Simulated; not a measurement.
Problem. The seaborgium ion Sg4+, 102 electrons, occupied as [Rn] 5f14 6d2 (the NIST ground configuration). All-electron calculation, scalar-relativistic Kohn-Sham, LDA (Slater exchange, Perdew-Wang correlation), spin-polarised, spherical densities, finite nucleus; open shells are filled with parallel spins first (spin-orbit coupling, left out, can overturn this in heavy ions); Fermi nuclear charge, rms radius 5.97 fm (estimated from 0.836 A^(1/3) + 0.57 fm). Program: a radial shooting solver on a logarithmic mesh with Libxc functionals. Some entries of the table are withheld. Estimate them.

| orbital | occ. | eigenvalue (eV) | <1/r> (bohr^-1) |
|---|---|---|---|
| 1s down | 1 | -165623.4 | 163.0 |
| 1s up | 1 | -165623.4 | 163.0 |
| 2s up | 1 | -32863.26 | 38.53 |
| 2s down | 1 | -32863.20 | 38.53 |
| 2p up | 3 | -25638.68 | 29.09 |
| 2p down | 3 | -25638.63 | 29.09 |
| 3s up | 1 | -8693.123 | 13.92 |
| 3s down | 1 | -8693.101 | 13.92 |
| 3p up | 3 | -6747.840 | 11.34 |
| 3p down | 3 | -6747.817 | 11.34 |
| 3d up | 5 | -5421.163 | 10.31 |
| 3d down | 5 | -5421.125 | 10.31 |
| 4s up | 1 | -2426.861 | 6.106 |
| 4s down | 1 | -2426.816 | 6.106 |
| 4p up | 3 | -1795.560 | 5.112 |
| 4p down | 3 | -1795.516 | 5.112 |
| 4d up | 5 | -1290.351 | 4.595 |
| 4d down | 5 | -1290.300 | 4.595 |
| 4f up | 7 | -799.4018 | 4.249 |
| 4f down | 7 | -799.3542 | 4.249 |
| 5s up | 1 | -620.0971 | 2.870 |
| 5s down | 1 | -619.9980 | 2.870 |
| 5p up | 3 | -412.9662 | 2.393 |
| 5p down | 3 | -412.8738 | 2.393 |
| 5d up | 5 | -234.2703 | 2.025 |
| 5d down | 5 | -234.1640 | 2.025 |
| 6s up | 1 | -131.9851 | 1.247 |
| 6s down | 1 | -131.4291 | 1.251 |
| 6p up | 3 | -81.2341 | 0.9638 |
| 6p down | 3 | -80.2257 | 0.9698 |
| 5f up | 7 | -70.8948 | 1.524 |
| 5f down | 7 | -70.6023 | 1.529 |
| 6d up | 2 | -41.2100 | 0.6705 |
| 7s up | 0 | (1) | 0.5288 |
| 6d down | 0 | -39.7638 | 0.6729 |
| 7s down | 0 | (2) | 0.5235 |
| 7p up | 0 | -28.6854 | 0.4222 |
| 7p down | 0 | -27.6921 | 0.4123 |

Solution. 
(1) 7s up eigenvalue (eV): -40.3731
(2) 7s down eigenvalue (eV): -38.9634

Cost: the run behind this took 0.46 s of wall time on one thread of Intel Xeon Platinum 8375C. The host was shared with other jobs.
